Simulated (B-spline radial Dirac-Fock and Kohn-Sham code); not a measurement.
Electron momentum distribution of Ds¹⁰⁶⁺: Compton profiles

System: the Ds¹⁰⁶⁺ ion in the configuration [He] 2s2 (predicted ground configuration).

The computed values come from an atomic code on a B-spline grid: the impulse approximation on Dirac-Fock densities. pz is in atomic units of momentum; subshell profiles are per electron, for a selection of subshells; open shells are spread over both j values by their weights.

```
 pz   J total  J 1s1/2   J 2s1/2
 10   0.04325  0.00528    0.0163
 15   0.03736  0.00518    0.0135
 20   0.03088  0.00504    0.0104
 30   0.01966  0.00468   0.00515
 40   0.01277  0.00424   0.00215
 60  0.007627  0.00329  0.000528
100  0.004343  0.00175  0.000418
```

Question: What is the peak value J(0), and which subshell contributes most to it?

Answer: J(0) = 0.04894. The 2s1/2 subshell gives the largest part, 78 %.

Mean momentum ⟨p⟩ by subshell (a.u.): 1s1/2 168, 2s1/2 61.3.
